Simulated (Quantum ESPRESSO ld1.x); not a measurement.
ld1.x (Quantum ESPRESSO 7.5) input

```
 &input
    atom='Fm',
    iswitch=1,
    rel=2,
    dft='PBESOL',
    config='[Kr] 4d8 5s0 5p0',
    rel_dist='average',
    verbosity='high',
    lsmall=.true.,
    prefix='ld1',
    max_out_wfc=37,
    file_charge='ld1.rho',
 /
```

Command: `OMP_NUM_THREADS=1 ld1.x < ld1.in > ld1.out`

It prints (banner and zero overlaps left out):

```
     Program LD1 v.7.5 starts

     --------------------------- All-electron run ----------------------------

     dirac relativistic calculation

     atomic number is100.00
     dft =PBESOL   lsd =0 sic =0 latt =0  beta=0.20 tr2=1.0E-14
     Exchange-correlation= PBESOL
                           (   1   4  10   8   0   0   0)
     mesh =2153 r(mesh) = 100.56757 a.u. xmin = -8.00 dx = 0.00800
     1 Ry =  13.60569312 eV, c = 137.03599908

     n l j   nl                  e(Ry)          e(Ha)          e(eV)
     Spin orbit split results
     1 0 0.5 1S 1( 2.00)  -10695.580762323   -5347.790381162-145520.7896244
     2 0 0.5 2S 1( 2.00)   -2241.004281852   -1120.502140926 -30490.4165462
     2 1 0.5 2P 1( 2.00)   -2172.811082414   -1086.405541207 -29562.6008016
     2 1 1.5 2P 1( 4.00)   -1742.436857723    -871.218428861 -23707.0611724
     3 0 0.5 3S 1( 2.00)    -738.582492150    -369.291246075 -10048.9267342
     3 1 0.5 3P 1( 2.00)    -708.470232361    -354.235116180  -9639.2285683
     3 1 1.5 3P 1( 4.00)    -605.048171588    -302.524085794  -8232.0997473
     4 0 0.5 4S 1( 2.00)    -332.857120241    -166.428560120  -4528.7518318
     4 1 0.5 4P 1( 2.00)    -319.293825713    -159.646912856  -4344.2138087
     4 1 1.5 4P 1( 4.00)    -285.762142858    -142.881071429  -3887.9920219
     3 2 1.5 3D 1( 4.00)    -560.476127973    -280.238063986  -7625.6662000
     3 2 2.5 3D 1( 6.00)    -540.538062224    -270.269031112  -7354.3949959
     4 2 1.5 4D 1( 3.20)    -265.710028271    -132.855014136  -3615.1691044
     4 2 2.5 4D 1( 4.80)    -259.233031485    -129.616515743  -3527.0450737
     5 0 0.5 5S 1( 0.00)    -187.356466771     -93.678233386  -2549.1145915
     5 1 0.5 5P 1( 0.00)    -180.818610866     -90.409305433  -2460.1625304
     5 1 1.5 5P 1( 0.00)    -166.587698745     -83.293849372  -2266.5411072
     Averaged results
     1 0     1S 1( 2.00)  -10695.580762323   -5347.790381162-145520.7896244
     2 0     2S 1( 2.00)   -2241.004281852   -1120.502140926 -30490.4165462
     2 1     2P 1( 6.00)   -1885.894932620    -942.947466310 -25658.9077154
     3 0     3S 1( 2.00)    -738.582492150    -369.291246075 -10048.9267342
     3 1     3P 1( 6.00)    -639.522191846    -319.761095923  -8701.1426876
     4 0     4S 1( 2.00)    -332.857120241    -166.428560120  -4528.7518318
     4 1     4P 1( 6.00)    -296.939370476    -148.469685238  -4040.0659508
     3 2     3D 1(10.00)    -548.513288523    -274.256644262  -7462.9034775
     4 2     4D 1( 8.00)    -261.823830200    -130.911915100  -3562.2946860
     5 0     5S 1( 0.00)    -187.356466771     -93.678233386  -2549.1145915
     5 1     5P 1( 0.00)    -171.331336118     -85.665668059  -2331.0815816

     final scf error:  4.0E-16 reached in  20 iterations

     Etot =  -65136.326283 Ry,  -32568.163142 Ha, -886224.866569 eV

     Ekin =   85788.713498 Ry,   42894.356749 Ha, 1167214.909266 eV
     Encl = -162945.324925 Ry,  -81472.662463 Ha,-2216984.086759 eV
     Eh   =   12875.615130 Ry,    6437.807565 Ha,  175181.668224 eV
     Exc  =    -855.329985 Ry,    -427.664993 Ha,  -11637.357300 eV

     normalization and overlap integrals

     s(1S/1S) =  1.000000  <r> =   0.0120  <r2> =    0.0002  r(max) =   0.0069
     LC norm =  0.84395987 + SC norm =  0.15604013 =  1.00000000
     s(2S/2S) =  1.000000  <r> =   0.0494  <r2> =    0.0030  r(max) =   0.0422
     LC norm =  0.96258486 + SC norm =  0.03741514 =  1.00000000
     s(2P/2P) =  1.000000  <r> =   0.0395  <r2> =    0.0020  r(max) =   0.0302
     LC norm =  0.96247011 + SC norm =  0.03752989 =  1.00000000
     s(2P/2P) =  1.000000  <r> =   0.0509  <r2> =    0.0032  r(max) =   0.0396
     LC norm =  0.96950062 + SC norm =  0.03049938 =  1.00000000
     s(3S/3S) =  1.000000  <r> =   0.1282  <r2> =    0.0190  r(max) =   0.1204
     LC norm =  0.98680525 + SC norm =  0.01319475 =  1.00000000
     s(3P/3P) =  1.000000  <r> =   0.1198  <r2> =    0.0169  r(max) =   0.1111
     LC norm =  0.98687705 + SC norm =  0.01312295 =  1.00000000
     s(3P/3P) =  1.000000  <r> =   0.1394  <r2> =    0.0226  r(max) =   0.1294
     LC norm =  0.98887775 + SC norm =  0.01112225 =  1.00000000
     s(4S/4S) =  1.000000  <r> =   0.2616  <r2> =    0.0773  r(max) =   0.2574
     LC norm =  0.99430952 + SC norm =  0.00569048 =  1.00000000
     s(4P/4P) =  1.000000  <r> =   0.2568  <r2> =    0.0752  r(max) =   0.2513
     LC norm =  0.99440145 + SC norm =  0.00559855 =  1.00000000
     s(4P/4P) =  1.000000  <r> =   0.2868  <r2> =    0.0933  r(max) =   0.2833
     LC norm =  0.99508688 + SC norm =  0.00491312 =  1.00000000
     s(3D/3D) =  1.000000  <r> =   0.1195  <r2> =    0.0167  r(max) =   0.0993
     LC norm =  0.98905327 + SC norm =  0.01094673 =  1.00000000
     s(3D/3D) =  1.000000  <r> =   0.1251  <r2> =    0.0182  r(max) =   0.1042
     LC norm =  0.98952049 + SC norm =  0.01047951 =  1.00000000
     s(4D/4D) =  1.000000  <r> =   0.2741  <r2> =    0.0862  r(max) =   0.2658
     LC norm =  0.99527115 + SC norm =  0.00472885 =  1.00000000
     s(4D/4D) =  1.000000  <r> =   0.2820  <r2> =    0.0911  r(max) =   0.2744
     LC norm =  0.99542668 + SC norm =  0.00457332 =  1.00000000
     s(5S/5S) =  1.000000  <r> =   0.4546  <r2> =    0.2314  r(max) =   0.4653
     LC norm =  0.99702263 + SC norm =  0.00297737 =  1.00000000
     s(5P/5P) =  1.000000  <r> =   0.4545  <r2> =    0.2324  r(max) =   0.4653
     LC norm =  0.99707836 + SC norm =  0.00292164 =  1.00000000
     s(5P/5P) =  1.000000  <r> =   0.4940  <r2> =    0.2741  r(max) =   0.5121
     LC norm =  0.99734565 + SC norm =  0.00265435 =  1.00000000

     LC charge = 43.13292899 + SC charge =  0.86707101 = 44.00000000

     ------------------------ End of All-electron run ------------------------
```

Run on one thread of a shared host, so times are rough (Intel(R) Xeon(R) Processor @ 2.60GHz): 0.6 s of CPU time, 0.63 s wall, 20 iterations on 2153 mesh points.
